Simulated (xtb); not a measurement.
Input for xtb:
```
$ xtb mol.xyz --gfn 1 --alpb thf --json

# file mol.xyz
9

F      2.49184748    -0.18829557     0.79842098
C      1.31418502     0.24683492     0.42467974
F      1.26067366     1.55824784     0.42112146
C      0.28229877    -0.52520184     0.08521556
F      0.37606850    -1.85663792     0.10149667
C     -1.06436063     0.03101770    -0.34154878
F     -1.61086992     0.78624932     0.61807922
F     -0.95447491     0.80748822    -1.42550070
F     -1.91799358    -0.94215242    -0.62584863
```

### Question
What is the computed HOMO-LUMO gap (GFN1-xTB with ALPB(thf) (xtb))?

### Answer
4.97 eV

### Question
Give the partial charges in atom order at the level GFN1-xTB with ALPB(thf).

### Answer
F1 -0.19, C2 0.47, F3 -0.20, C4 0.17, F5 -0.21, C6 0.65, F7 -0.24, F8 -0.24, F9 -0.22

### Question
What total energy does GFN1-xTB with ALPB(thf) give?

### Answer
-37.1570 Eh

### Question
Estimate the dipole moment that GFN1-xTB with ALPB(thf) returns for this input.

### Answer
1.07 D
